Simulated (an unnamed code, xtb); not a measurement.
One start relaxed at several levels (xtb for GFN2-xTB, else the unnamed code in def2-TZVP with def2 ECPs; the unnamed code runs restricted): [WHF4]+, start shape: trigonal bipyramidal, trans F/F.

```xyz
6

W      0.0388    -0.0236     0.0050
F      0.7525     1.4893     1.5974
F     -0.6749    -1.5364    -1.5874
F     -0.0831     1.6754    -1.5545
F     -1.7995    -0.5286     1.3087
H      1.7663    -1.0760     0.2306
```
Charge +1, spin multiplicity 1.

Bonds are judged by distance (1.2 times the sum of covalent radii, 1.32 for bridging hydrogen, 1.5 where pieces are held stiffly; atoms across a flat four-ring of two O, N, S or halogen bridges, and doubly bridged s-block atoms, are not joined).

```json
[
 {"level": "GFN2-xTB", "first stationary point": "minimum", "lowering from it (kcal/mol)": "0.0", "final structure": "same bonds, distorted square pyramidal, H at the apex", "point group": "C4v", "F–W bonds (Å)": "1.841 to 1.842", "W–H bonds (Å)": "1.744", "lowest mode (cm⁻¹)": "72", "rough cost (core-s, shared machine)": "-"},
 {"level": "PBE", "first stationary point": "minimum", "lowering from it (kcal/mol)": "0.0", "final structure": "same bonds, five-coordinate with largest angles of 158° and 129°, trans F/F", "point group": "C2v", "F–W bonds (Å)": "1.799 to 1.819", "W–H bonds (Å)": "1.692", "lowest mode (cm⁻¹)": "147", "rough cost (core-s, shared machine)": "100"},
 {"level": "B3LYP (VWN5)", "first stationary point": "minimum", "lowering from it (kcal/mol)": "0.0", "final structure": "same bonds, five-coordinate with largest angles of 159° and 129°, trans F/F", "point group": "C2v", "F–W bonds (Å)": "1.791 to 1.809", "W–H bonds (Å)": "1.683", "lowest mode (cm⁻¹)": "154", "rough cost (core-s, shared machine)": "200"}
]
```

Spin–orbit coupling is left out, which matters for heavy atoms.
